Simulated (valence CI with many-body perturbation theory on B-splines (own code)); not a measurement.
## E1 transitions of Cf⁶⁷⁺

Calculated by configuration interaction combined with many-body perturbation theory (CI+MBPT): three valence electrons over a frozen Dirac-Fock core [Ar] 3d10, radial functions for each j: 11 s, 11 p, 10 d, 8 f, 5 g, 2 h, with the one-electron correlation potential Σ1, the two-electron term Σ2, the three-electron term Σ3, Breit, model QED; selected CI, second order for the rest, scaled by the run's own slope (own B-spline code, finite nucleus).

The last digits are not significant, and no measured levels were compared; by estimate large intervals hold to a few tenths of a per cent, small ones and those within an open d or f shell to about a per cent.

Lines 151 to 200 of 551 in falling wavelength, among levels below 2004.5 eV, chosen from the strongest by gf and those to the six lowest levels. Wavelengths and rates use the calculated energies. Electric multipoles are in the length gauge, E1 and E2 with the static RPA response of the core. Weak lines are less certain than strong ones. Lines between different terms over intervals too small for the method are left out, as are lines whose strength nearly cancels. Where a level lies close to another of its J and parity, the split of strength between their lines is uncertain. The highest levels of a list are the least certain.

Levels are named by their leading jj configuration (3d3/2^4 stands for four electrons in 3d with j = 3/2), which in mixed levels can hold well under half, so a name can repeat and another be missing. Letters in brackets count levels of one name in rising energy.

| λ vac (Å) | Upper | Lower | A (s⁻¹) | S (a.u.) with core polarisation | S without |
| --- | --- | --- | --- | --- | --- |
| 37.72 | (4p1/2 4d3/2 4d5/2) J=7/2 [a] | (4p1/2 4p3/2 4d3/2) J=5/2 [a] | 3.12e+11 | 6.61e-02 | 6.89e-02 |
| 37.71 | (4s 4d5/2 4f5/2) J=5/2 [b] | (4s 4p3/2 4f5/2) J=5/2 [b] | 2.98e+11 | 4.73e-02 | 4.94e-02 |
| 37.71 | (4s 4p1/2 4d5/2) J=5/2 [b] | (4s 4p1/2 4p3/2) J=3/2 [b] | 7.77e+11 | 1.23e-01 | 1.29e-01 |
| 37.70 | (4s 4d5/2 4f7/2) J=13/2 | (4s 4p3/2 4f7/2) J=11/2 | 1.02e+12 | 3.78e-01 | 3.94e-01 |
| 37.63 | (4s 4d3/2 4d5/2) J=7/2 [a] | (4s 4p3/2 4d3/2) J=5/2 [a] | 1.27e+11 | 2.67e-02 | 2.79e-02 |
| 37.60 | (4s 4d5/2 4f5/2) J=7/2 [a] | (4s 4d3/2 4d5/2) J=5/2 [b] | 1.35e+11 | 2.84e-02 | 2.96e-02 |
| 37.57 | (4s 4d5/2 4f5/2) J=1/2 [b] | (4s 4p3/2 4f5/2) J=3/2 [b] | 1.18e+12 | 6.18e-02 | 6.45e-02 |
| 37.55 | (4s 4d5/2 4f5/2) J=9/2 [b] | (4s 4p3/2 4f7/2) J=7/2 [a] | 5.05e+11 | 1.32e-01 | 1.38e-01 |
| 37.54 | (4s 4d5/2 4f5/2) J=11/2 | (4s 4p3/2 4f5/2) J=9/2 | 1.46e+12 | 4.57e-01 | 4.76e-01 |
| 37.48 | (4s 4d5/2 4f7/2) J=7/2 | (4s 4p3/2 4f7/2) J=5/2 [a] | 4.70e+11 | 9.77e-02 | 1.02e-01 |
| 37.45 | (4s 4d5/2^2) J=3/2 | (4s 4p3/2 4d5/2) J=1/2 | 7.37e+11 | 7.64e-02 | 7.98e-02 |
| 37.45 | (4s 4p1/2 4d5/2) J=3/2 | (4s 4p1/2 4p3/2) J=3/2 [b] | 2.44e+11 | 2.53e-02 | 2.64e-02 |
| 37.44 | (4s 4d5/2 4f5/2) J=3/2 [b] | (4s 4p3/2 4f5/2) J=5/2 [b] | 3.92e+11 | 4.06e-02 | 4.23e-02 |
| 37.40 | (4p1/2 4d3/2 4d5/2) J=5/2 [a] | (4p1/2 4p3/2 4d3/2) J=5/2 [a] | 4.53e+11 | 7.01e-02 | 7.32e-02 |
| 37.40 | (4s 4d5/2^2) J=1/2 | (4s 4p3/2 4d5/2) J=3/2 [b] | 1.32e+12 | 6.79e-02 | 7.09e-02 |
| 37.34 | (4p1/2 4d3/2 4d5/2) J=3/2 [b] | (4p1/2 4p3/2 4d3/2) J=1/2 [b] | 2.63e+11 | 2.70e-02 | 2.82e-02 |
| 37.33 | (4s 4d3/2 4d5/2) J=3/2 [b] | (4s 4p3/2 4d3/2) J=3/2 [b] | 6.56e+11 | 6.74e-02 | 7.03e-02 |
| 37.30 | (4p1/2 4d3/2 4d5/2) J=3/2 [a] | (4p1/2 4p3/2 4d3/2) J=3/2 [a] | 5.97e+11 | 6.12e-02 | 6.38e-02 |
| 37.30 | (4s 4d5/2 4f5/2) J=9/2 [a] | (4s 4p3/2 4f5/2) J=7/2 [a] | 1.14e+12 | 2.91e-01 | 3.03e-01 |
| 37.27 | (4s 4d3/2 4d5/2) J=5/2 [a] | (4s 4p3/2 4d3/2) J=5/2 [a] | 3.31e+11 | 5.07e-02 | 5.28e-02 |
| 37.22 | (4p1/2^2 4d5/2) J=5/2 | (4p1/2^2 4p3/2) J=3/2 | 8.62e+11 | 1.32e-01 | 1.37e-01 |
| 37.21 | (4p1/2 4d5/2^2) J=1/2 | (4p1/2 4p3/2 4d5/2) J=1/2 | 5.50e+11 | 2.80e-02 | 2.91e-02 |
| 37.20 | (4s 4d5/2^2) J=9/2 | (4s 4p3/2 4d5/2) J=7/2 [a] | 1.25e+12 | 3.19e-01 | 3.32e-01 |
| 37.17 | (4s 4d3/2 4d5/2) J=5/2 [a] | (4s 4p3/2 4d3/2) J=3/2 [a] | 1.84e+11 | 2.80e-02 | 2.93e-02 |
| 37.17 | (4p1/2 4d5/2^2) J=1/2 | (4p1/2 4p3/2 4d5/2) J=3/2 [b] | 1.46e+12 | 7.40e-02 | 7.72e-02 |
| 37.16 | (4p1/2 4p3/2 4d5/2) J=3/2 [b] | (4p1/2 4p3/2^2) J=1/2 | 9.04e+11 | 9.16e-02 | 9.55e-02 |
| 37.12 | (4p1/2 4p3/2 4d5/2) J=1/2 | (4p1/2 4p3/2^2) J=1/2 | 1.18e+12 | 5.96e-02 | 6.22e-02 |
| 37.09 | (4s 4p3/2 4d5/2) J=5/2 [a] | (4s 4p3/2^2) J=5/2 | 8.22e+11 | 1.24e-01 | 1.30e-01 |
| 37.06 | (4p1/2 4d3/2 4d5/2) J=1/2 | (4p1/2 4p3/2 4d3/2) J=1/2 [a] | 8.98e+11 | 4.51e-02 | 4.71e-02 |
| 37.06 | (4s 4d5/2 4f5/2) J=7/2 [a] | (4s 4p3/2 4f5/2) J=5/2 [a] | 1.04e+12 | 2.10e-01 | 2.19e-01 |
| 37.04 | (4p1/2 4d3/2 4d5/2) J=3/2 [b] | (4p1/2 4p3/2 4d3/2) J=3/2 [b] | 3.74e+11 | 3.75e-02 | 3.91e-02 |
| 37.01 | (4s 4d3/2 4f5/2) J=5/2 [a] | (4s 4d3/2^2) J=5/2 | 1.68e+11 | 2.52e-02 | 2.63e-02 |
| 37.00 | (4s 4p3/2 4d5/2) J=1/2 | (4s 4p3/2^2) J=1/2 | 1.27e+12 | 6.36e-02 | 6.64e-02 |
| 36.86 | (4s 4d5/2 4f5/2) J=9/2 [a] | (4s 4d3/2 4d5/2) J=7/2 [b] | 2.54e+11 | 6.28e-02 | 6.54e-02 |
| 36.83 | (4s 4p1/2 4f5/2) J=5/2 [b] | (4s 4p1/2 4d3/2) J=3/2 [b] | 5.08e+11 | 7.52e-02 | 7.84e-02 |
| 36.79 | (4s 4d5/2 4f5/2) J=5/2 [a] | (4s 4p3/2 4f5/2) J=3/2 [a] | 5.95e+11 | 8.77e-02 | 9.15e-02 |
| 36.78 | (4s 4p1/2 4d5/2) J=7/2 | (4s 4p1/2 4p3/2) J=5/2 | 9.05e+11 | 1.78e-01 | 1.85e-01 |
| 36.75 | (4s 4d5/2^2) J=1/2 | (4s 4p3/2 4d5/2) J=1/2 | 6.95e+11 | 3.41e-02 | 3.55e-02 |
| 36.72 | (4s 4d5/2 4f5/2) J=3/2 [a] | (4s 4p3/2 4f5/2) J=1/2 | 3.70e+11 | 3.62e-02 | 3.78e-02 |
| 36.71 | (4s 4d5/2^2) J=5/2 | (4s 4p3/2 4d5/2) J=3/2 [a] | 3.03e+11 | 4.43e-02 | 4.62e-02 |
| 36.65 | (4s^2 4d5/2) J=5/2 | (4s^2 4p3/2) J=3/2 | 1.16e+12 | 1.69e-01 | 1.76e-01 |
| 36.58 | (4s 4d5/2^2) J=7/2 | (4s 4p3/2 4d5/2) J=7/2 [b] | 4.81e+11 | 9.31e-02 | 9.72e-02 |
| 36.57 | (4p1/2 4p3/2 4f5/2) J=5/2 [b] | (4p1/2 4p3/2 4d3/2) J=3/2 [b] | 1.08e+12 | 1.56e-01 | 1.63e-01 |
| 36.57 | (4s 4d3/2 4d5/2) J=3/2 [a] | (4s 4p3/2 4d3/2) J=1/2 [a] | 4.26e+11 | 4.12e-02 | 4.30e-02 |
| 36.55 | (4p1/2 4p3/2 4f5/2) J=3/2 [b] | (4p1/2 4p3/2 4d3/2) J=1/2 [b] | 6.95e+11 | 6.70e-02 | 6.98e-02 |
| 36.54 | (4s 4d3/2 4d5/2) J=3/2 [a] | (4s 4p3/2 4d3/2) J=3/2 [a] | 4.97e+11 | 4.78e-02 | 4.99e-02 |
| 36.50 | (4s 4d5/2^2) J=5/2 | (4s 4p3/2 4d5/2) J=7/2 [a] | 1.80e+11 | 2.60e-02 | 2.71e-02 |
| 36.49 | (4s 4d5/2 4f5/2) J=5/2 [b] | (4s 4d3/2 4d5/2) J=3/2 [b] | 3.24e+11 | 4.67e-02 | 4.86e-02 |
| 36.48 | (4p1/2 4p3/2 4d5/2) J=5/2 [b] | (4p1/2 4p3/2^2) J=5/2 | 2.29e+11 | 3.30e-02 | 3.44e-02 |
| 36.47 | (4s 4d5/2 4f5/2) J=3/2 [a] | (4s 4p3/2 4f5/2) J=5/2 [a] | 3.28e+11 | 3.14e-02 | 3.27e-02 |

The calculation behind this took 88 s of wall time on one thread of Arm Neoverse V2. The host was shared with other jobs, which can slow a run.
